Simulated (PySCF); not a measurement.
**Bonding in `FC(F)/C=C\[C@@H]1CO1`**

Species: C₅H₆F₂O.
SMILES with atom numbers: `[F:1][CH:2]([F:3])/[CH:4]=[CH:5]\[C@@H:6]1[CH2:7][O:8]1` (hydrogens: H9 on C2; H10 on C4; H11 on C5; H12 on C6; H13, H14 on C7)

Cartesian coordinates in Å at the PBE0-D3(BJ)/def2-SVP level; atoms count from 1:
```xyz
14
C5H6F2O angstrom
F      3.0882    0.8123    0.9641
C      1.8022    0.8044    0.5434
F      1.6610    1.8361   -0.3372
C      1.5257   -0.4907   -0.1539
C      0.3301   -1.0638   -0.3241
C     -0.9902   -0.5756    0.1340
C     -1.5431    0.7140   -0.3188
O     -1.0565    0.5428    0.9907
H      1.1427    0.9995    1.3990
H      2.4125   -0.9582   -0.5934
H      0.2872   -2.0018   -0.8882
H     -1.7104   -1.3698    0.3762
H     -0.9277    1.3475   -0.9695
H     -2.6301    0.8316   -0.4113
```

Bond orders from the PBE0/pcSseg-1 density (PySCF). Geometry: PBE0-D3(BJ)/def2-SVP, one conformer, isolated molecule.

**Question.** Where do the orders between heavy atoms depart from those drawn in the SMILES?

**Answer.** The largest departure is 0.109, at C4–C5 (drawn double, 1.891).

**Question.** Give the Mayer order of every bond between heavy atoms, beside its length.

**Answer.** 
| bond | drawn as | length (Å) | Mayer order |
| --- | --- | --- | --- |
| F1–C2 | single | 1.353 | 0.931 |
| C2–F3 | single | 1.364 | 0.930 |
| C2–C4 | single | 1.497 | 1.025 |
| C4–C5 | double | 1.337 | 1.891 |
| C5–C6 | single | 1.480 | 1.031 |
| C6–C7 | single | 1.474 | 0.995 |
| C7–O8 | single | 1.407 | 0.923 |
| O8–C6 | single | 1.410 | 0.912 |

Bonds between the same two heavy elements. C–F: all 2 within 0.02 of one another (0.930 to 0.931). C–C: lowest C6–C7 (0.995, 1.474 Å), highest C4–C5 (1.891, 1.337 Å); in 2 of the 6 pairs the longer bond (by over 0.003 Å) has the higher order (by 0.02 or more). C–O: all 2 within 0.02 of one another (0.912 to 0.923).

**Question.** And the bonds to hydrogen?

**Answer.** C–H: 0.93 to 0.95 (6 bonds).

**Question.** Sum the orders of all bonds at each heavy atom with more than one neighbour and set the sums beside the valence in the SMILES.

**Answer.** C2 3.831 (drawn 4), C4 3.856 (drawn 4), C5 3.863 (drawn 4), C6 3.877 (drawn 4), C7 3.797 (drawn 4), O8 1.835 (drawn 2). Orders between atoms that aren't bonded are not in these sums.

For a closed shell the Mayer order of atoms A and B is Σ (PS)μν (PS)νμ over the basis functions μ on A and ν on B, with P the density and S the overlap matrix.

Run time: the PBE0/pcSseg-1 NMR shielding run behind this (14 atoms in its input) took 15 s (wall time) on one thread (processor not recorded).
